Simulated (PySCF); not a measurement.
Correlation energy of Po+ (polonium, charge +1)

[Xe] 4f14 5d10 6s2 6p3, high-spin 4S determinant. Calculation: PySCF 2.14, in aug-cc-pVQZ-PP with one added diffuse shell each of s, p, d, f, g type with ECP60MDF (8s8p6d4f3g, 117 functions); a scalar-relativistic core potential. Frozen: 5s2 5p6 5d10; 5 electrons correlated.

MP2 pair energies summed by pair of shells (mhartree):

```csv
pair,energy,share (%)
6s-6p,-37.82,65.6
6p-6p,-12.15,21.1
6s-6s,-7.66,13.3
```

Total MP2 correlation energy: -57.64 mhartree.

Same-spin part -15.58 and opposite-spin part -42.06 mhartree; SCS-MP2 scales them by 1/3 and 6/5 to -55.66 mhartree.

Spin-orbit coupling is strong in this species, so the high-spin LS determinant is a model state.
